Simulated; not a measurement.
Isolated molecules relaxed with PBE0-D4/def2-TZVP; ΔE leaves out vibrations. CBS: MP2 limit from def2 TZ/QZ plus the TZ coupled-cluster correction, frozen cores. This one scheme is used for every species. Functionals use def2-TZVPP. B3LYP here is the variant with VWN-RPA as its local correlation; programs differ in this. Each species was taken in one conformer, which may not be the lowest.

Consider the ligand exchange at a B–N bond: `BN(B)[SiH2]C` + `CC(N)O` → `BNC(C)O` + `BN[SiH2]C`.

`BN(B)[SiH2]C`:

Z-matrix (Å, degrees):
```
Si
C 1 1.859
N 1 1.775 2 112.3
H 1 1.486 2 110.4 3 -120.1
H 1 1.486 2 110.5 3 120.1
H 2 1.094 1 108.9 3 179.8
H 2 1.092 1 111.7 3 -60.9
H 2 1.092 1 111.7 3 60.4
B 3 1.427 1 115.9 2 -179.3
B 3 1.423 1 123.9 2 0.8
H 9 1.195 3 120.0 1 180.0
H 9 1.201 3 119.0 1 -0.0
H 10 1.198 3 120.3 1 -0.0
H 10 1.196 3 119.0 1 180.0
```

`CC(N)O`:

```xyz
11

C    -0.492    0.711   -0.955
C     0.051    0.171    0.346
N     1.190   -0.667    0.104
O    -1.043   -0.483    0.986
H    -1.352    1.354   -0.770
H     0.280    1.275   -1.480
H    -0.817   -0.116   -1.592
H     0.394    1.000    0.979
H     0.923   -1.482   -0.436
H     1.620   -0.983    0.964
H    -0.753   -0.779    1.853
```

`BNC(C)O`:

Cartesian coordinates in Å:
```
B 0.727 -1.872 0.473
N -0.153 -0.902 0.020
C 0.164 0.473 -0.284
C -0.718 1.443 0.466
O -0.015 0.741 -1.656
H 0.319 -2.978 0.680
H 1.875 -1.573 0.640
H -1.126 -1.125 -0.138
H 1.213 0.614 0.004
H -0.456 2.468 0.204
H -1.765 1.279 0.199
H -0.601 1.306 1.542
H 0.534 0.125 -2.150
```

`BN[SiH2]C`:

Cartesian coordinates in Å:
```
B 0.822 -0.583 1.960
N 0.247 0.359 1.102
Si -0.846 0.038 -0.226
C -0.010 0.264 -1.877
H 1.572 -0.224 2.822
H 0.552 -1.742 1.813
H 0.499 1.325 1.259
H -1.993 0.983 -0.127
H -1.326 -1.354 -0.058
H -0.716 0.079 -2.692
H 0.372 1.282 -1.990
H 0.828 -0.428 -1.986
```

```tsv
level	ΔE (kJ/mol)	difference from CCSD(T)/CBS
PBE-D4	-71.0	-9.5
r2SCAN-D4	-67.7	-6.2
PBE0-D4	-66.7	-5.2
B3LYP-D4	-67.0	-5.5
ωB97X-V	-62.9	-1.4
ωB97M-V	-63.9	-2.4
r2SCAN	-68.1	-6.6
PBE0	-68.5	-7.0
MP2/def2-TZVPP	-61.8	-0.3
CCSD/def2-TZVPP	-62.3	-0.8
HF/def2-QZVPP	-57.0	4.5
MP2/def2-QZVPP	-60.7	0.8
SCS-MP2/def2-QZVPP	-60.5	1.0
HF/CBS(def2)	-56.9	4.6
MP2/CBS(def2)	-60.1	1.4
CCSD/CBS(def2)	-60.6	0.9
CCSD(T)/CBS	-61.5	0
```

Largest T1 diagnostic among the species: 0.012.

In def2-TZVPP, CCSD(T) changes the Hartree–Fock value by −5.7 kJ/mol (the triples alone add −1.0 kJ/mol) and MP2 changes it by −4.3 kJ/mol. The D4 term adds +3.9 kJ/mol with B3LYP and +1.9 kJ/mol with PBE0; it sums over pairs of atoms, weighted by their polarisabilities, and B3LYP, whose exchange is more repulsive, gets the larger term. From PBE to PBE0 (25 % exact exchange), in def2-TZVPP and without D4, ΔE moves by +4.7 kJ/mol.

CCSD(T)/CBS has its own doubt, a few kJ/mol and more with outer-core shells, so smaller differences from it don't rank the levels.

Wall times of runs on species here (11 to 14 atoms): PBE-D4/def2-TZVPP single point (4 runs), 2.1 to 4.6 s each on 2 to 4 threads; B3LYP-D4/def2-TZVPP single point (4 runs), 3.7 to 7.5 s each on 2 to 4 threads; wB97X-V/def2-TZVPP single point (4 runs), 6.5 to 11 s each on 2 to 4 threads; CCSD(T)/def2-QZVPP single point, 17 s on one NVIDIA H100 GPU, with 2 threads; PBE0-D4/def2-TZVP relaxation (4 runs), 24 to 37 s each on 2 to 4 threads; PBE0-D4/def2-TZVP vibrational analysis (3 runs), 2.1 to 3.8 min each on 2 to 4 threads. They ran on Arm Neoverse V1 or Arm Neoverse V2 (where recorded). Some hosts and some GPUs were shared, and the program was a development build.
